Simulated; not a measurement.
Es91+, configuration [He] 2s2 2p4 (the NIST ground configuration). Method: Dirac Kohn-Sham, PBE, spin-unpolarised, spherical densities, finite nucleus; open shells fill j = l - 1/2 first; Fermi nuclear charge, rms radius 5.85 fm (estimated from 0.836 A^(1/3) + 0.57 fm); computed with a radial shooting solver on a logarithmic mesh with Libxc functionals.

Spin-orbit splittings of the eigenvalues, e(l+1/2) - e(l-1/2), with zeta = 2 splitting/(2l+1) and mean radii in bohr:

shell  occ.  splitting (eV)  zeta (eV)  <r> j=l-1/2  <r> j=l+1/2
2p        4            5834       3889      0.03932      0.05000
3p        0            1674       1116       0.1107       0.1264

Run time: the run behind this took 0.05 s of wall time on one thread (processor not recorded).
